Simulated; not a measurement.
NbCl2Me3 (C3H9Cl2Nb), 15 atoms. Hardware: 2 threads of AMD EPYC 7R13 on a shared host.

In the def2 sets Nb takes a core potential; there is no spin–orbit coupling. Correlated methods freeze 13 core orbitals; core or outer-core shells of Nb are correlated, in sets that lack core-valence functions.

Problem. How many basis functions does each of these runs have, and roughly what does it cost? PBE0-D4/def2-SVP, charge 0 singlet, energy, from earlier orbitals; B3LYP-D4/def2-TZVP, charge 0 singlet, energy and forces, from earlier orbitals; PBE0-D4/def2-TZVP, charge 0 singlet, energy, from earlier orbitals; PBE-D4/def2-TZVP, charge 0 singlet, energy, from earlier orbitals; ωB97X-V/def2-TZVP, charge 0 singlet, energy, from earlier orbitals; PBE-D4/def2-TZVP, charge 0 triplet at the geometry of the charge 0 singlet, energy, from earlier orbitals; r2SCAN-D4/def2-SVP, charge 0 singlet, relaxation, 4 steps; MP2/def2-TZVP, charge 0 singlet, energy, from earlier orbitals; RPA@PBE/def2-TZVP, charge 0 singlet, energy, from earlier orbitals; BHLYP-D4/def2-TZVP, charge 0 singlet, energy, from earlier orbitals; PBE-D4/def2-TZVP, charge 1 doublet at the geometry of the charge 0 singlet, energy, from earlier orbitals; PBE-D4/def2-SVP, charge 0 singlet, energy, from earlier orbitals.

Solution. Other jobs shared the machine, so times can vary by a factor of up to 3. A dash marks memory too small to be measured apart from the calling script's.

```csv
run,functions,fitting or Cholesky vectors,wall time,peak host memory (GiB)
"PBE-D4/def2-SVP, charge 0 singlet, energy, from earlier orbitals",154,1663,3.2 s,–
"PBE0-D4/def2-SVP, charge 0 singlet, energy, from earlier orbitals",154,1744,4.2 s,–
"PBE-D4/def2-TZVP, charge 0 singlet, energy, from earlier orbitals",261,1766,5.5 s,–
"PBE0-D4/def2-TZVP, charge 0 singlet, energy, from earlier orbitals",261,1843,9 s,0.97
"MP2/def2-TZVP, charge 0 singlet, energy, from earlier orbitals",261,1812,9 s,0.78
"BHLYP-D4/def2-TZVP, charge 0 singlet, energy, from earlier orbitals",261,2077,9.5 s,1
"B3LYP-D4/def2-TZVP, charge 0 singlet, energy and forces, from earlier orbitals",261,1833,13 s,1
"RPA@PBE/def2-TZVP, charge 0 singlet, energy, from earlier orbitals",261,1812,14 s,0.79
"PBE-D4/def2-TZVP, charge 1 doublet at the geometry of the charge 0 singlet, energy, from earlier orbitals",261,1766,15 s,0.55
"r2SCAN-D4/def2-SVP, charge 0 singlet, relaxation, 4 steps",154,1663,19 s,–
"ωB97X-V/def2-TZVP, charge 0 singlet, energy, from earlier orbitals",261,1804,21 s,1.2
"PBE-D4/def2-TZVP, charge 0 triplet at the geometry of the charge 0 singlet, energy, from earlier orbitals",261,1766,26 s,1
```
